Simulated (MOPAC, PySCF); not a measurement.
[Hf(OCH3)4], neutral singlet in the gas phase. 

Cartesian coordinates (Å):
```xyz
21

Hf     0.1280     0.6441    -0.0211
O      1.5239     0.1009    -1.2661
C      2.5164    -0.3010    -2.1575
H      2.0811    -0.6138    -3.1355
H      3.0968    -1.1646    -1.7561
H      3.2383     0.5248    -2.3597
O     -0.8229     2.1843    -0.7395
C     -1.5056     3.2800    -1.2628
H     -2.5062     2.9841    -1.6567
H     -0.9388     3.7484    -2.1016
H     -1.6683     4.0646    -0.4870
O     -1.1245    -0.8242     0.2382
C     -2.0386    -1.8559     0.4394
H     -2.2526    -2.0027     1.5242
H     -1.6532    -2.8227     0.0386
H     -3.0083    -1.6436    -0.0692
O      0.9301     1.1176     1.6888
C      1.4887     1.4848     2.9109
H      2.5610     1.1845     2.9729
H      0.9542     1.0017     3.7624
H      1.4388     2.5884     3.0649
```
Charge 0, spin multiplicity 1.

All levels are single points at this geometry (BP86-D3(BJ)/def2-SVP); Pople sets use spherical d functions. Orbital energies aren't observables, and empty levels follow the basis.

```json
[
 {"level": "B3LYP-D3(BJ)/def2-TZVP in PySCF", "HOMO (eV)": "-7.28", "LUMO (eV)": "-0.07", "gap (eV)": "7.21", "dipole (D)": "0.04", "vertical IE, Delta-SCF (eV)": "–"},
 {"level": "PBE-D3(BJ)/def2-TZVP in PySCF", "HOMO (eV)": "-6.00", "LUMO (eV)": "-0.52", "gap (eV)": "5.48", "dipole (D)": "0.04", "vertical IE, Delta-SCF (eV)": "–"},
 {"level": "TPSSh-D3(BJ)/def2-TZVP in PySCF", "HOMO (eV)": "-6.69", "LUMO (eV)": "-0.01", "gap (eV)": "6.68", "dipole (D)": "0.04", "vertical IE, Delta-SCF (eV)": "–"},
 {"level": "B3LYP/6-311+G** (LANL2DZ on Hf) in PySCF", "HOMO (eV)": "-7.31", "LUMO (eV)": "-0.20", "gap (eV)": "7.11", "dipole (D)": "0.05", "vertical IE, Delta-SCF (eV)": "–"},
 {"level": "B3LYP/6-31G* (LANL2DZ on Hf) in PySCF", "HOMO (eV)": "-7.01", "LUMO (eV)": "0.61", "gap (eV)": "7.62", "dipole (D)": "0.05", "vertical IE, Delta-SCF (eV)": "8.75"},
 {"level": "B3LYP/LANL2DZ in PySCF", "HOMO (eV)": "-6.94", "LUMO (eV)": "0.67", "gap (eV)": "7.61", "dipole (D)": "0.07", "vertical IE, Delta-SCF (eV)": "–"},
 {"level": "BP86/6-31G* (LANL2DZ on Hf) in PySCF", "HOMO (eV)": "-5.84", "LUMO (eV)": "0.14", "gap (eV)": "5.98", "dipole (D)": "0.05", "vertical IE, Delta-SCF (eV)": "–"},
 {"level": "M06-2X/6-31G* (LANL2DZ on Hf) in PySCF", "HOMO (eV)": "-8.84", "LUMO (eV)": "0.92", "gap (eV)": "9.76", "dipole (D)": "0.05", "vertical IE, Delta-SCF (eV)": "–"},
 {"level": "PBE/6-31G* (LANL2DZ on Hf) in PySCF", "HOMO (eV)": "-5.73", "LUMO (eV)": "0.10", "gap (eV)": "5.83", "dipole (D)": "0.05", "vertical IE, Delta-SCF (eV)": "–"},
 {"level": "SVWN5/6-31G* (LANL2DZ on Hf) in PySCF", "HOMO (eV)": "-5.83", "LUMO (eV)": "-0.15", "gap (eV)": "5.69", "dipole (D)": "0.06", "vertical IE, Delta-SCF (eV)": "–"},
 {"level": "HF/6-31G* (LANL2DZ on Hf) in PySCF", "HOMO (eV)": "-11.24", "LUMO (eV)": "2.55", "gap (eV)": "13.79", "dipole (D)": "0.05", "vertical IE, Delta-SCF (eV)": "8.85"},
 {"level": "PM6 in MOPAC", "HOMO (eV)": "-9.42", "LUMO (eV)": "-2.28", "gap (eV)": "7.14", "dipole (D)": "0.10", "vertical IE, Delta-SCF (eV)": "–"},
 {"level": "PM7 in MOPAC", "HOMO (eV)": "-10.24", "LUMO (eV)": "0.60", "gap (eV)": "10.85", "dipole (D)": "0.10", "vertical IE, Delta-SCF (eV)": "–"}
]
```
